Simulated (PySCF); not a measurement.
Geometry:
| atom | x (Å) | y (Å) | z (Å) |
| --- | --- | --- | --- |
| Al1 | -0.136 | 1.530 | 0.618 |
| C2 | -1.718 | 2.534 | 0.096 |
| C3 | 1.319 | 2.079 | 1.787 |
| Cl4 | 0.805 | 0.594 | -1.297 |
| Al5 | 0.120 | -1.526 | -0.615 |
| C6 | 1.707 | -2.516 | -0.082 |
| C7 | -1.331 | -2.095 | -1.779 |
| Cl8 | -0.835 | -0.583 | 1.291 |
| H9 | -2.329 | 2.793 | 0.977 |
| H10 | -2.358 | 1.963 | -0.595 |
| H11 | -1.449 | 3.480 | -0.404 |
| H12 | 0.947 | 2.330 | 2.795 |
| H13 | 2.073 | 1.284 | 1.900 |
| H14 | 1.832 | 2.972 | 1.395 |
| H15 | 2.315 | -2.786 | -0.962 |
| H16 | 1.440 | -3.455 | 0.430 |
| H17 | 2.347 | -1.934 | 0.600 |
| H18 | -0.957 | -2.387 | -2.774 |
| H19 | -1.857 | -2.968 | -1.358 |
| H20 | -2.075 | -1.296 | -1.923 |

Geometry: PBE0-D3(BJ)/def2-SVP; GIAO absolute shieldings from PySCF 2.14, gas phase, non-relativistic, averaged over equivalent atoms.

At B3LYP/pcSseg-1 (pcSseg-2 on Al) (262 basis functions):
```csv
atoms,σ (ppm)
Al1/Al5,368.0
C2/C3/C6/C7,186.1
Cl4/Cl8,882.7
H9/H10/H11/H12/H13/H14/H15/H16/H17/H18/H19/H20,31.65
```

**Question.** Estimate the result of repeating the calculation with PBE0/pcSseg-1 (pcSseg-2 on Al).

**Answer.** 
| atoms | σ at PBE0/pcSseg-1 (pcSseg-2 on Al) | change |
| --- | --- | --- |
| Al1/Al5 | 377.7 | +9.7 |
| C2/C3/C6/C7 | 191.0 | +4.9 |
| Cl4/Cl8 | 890.6 | +7.9 |
| H9/H10/H11/H12/H13/H14/H15/H16/H17/H18/H19/H20 | 31.52 | -0.13 |

The largest change is at Al1/Al5 (aluminium bonded to 2 C, 2 Cl). Cost: 262 basis functions.

Wall times with 20 atoms in the input: B3LYP/pcSseg-1 Al:pcSseg-2 NMR shielding, 20 s; PBE0/pcSseg-1 Al:pcSseg-2 NMR shielding, 31 s. They ran on 2 threads of AMD EPYC 9R45. Each time covers all that its run computed. The hosts were shared with other jobs, which can slow a run.
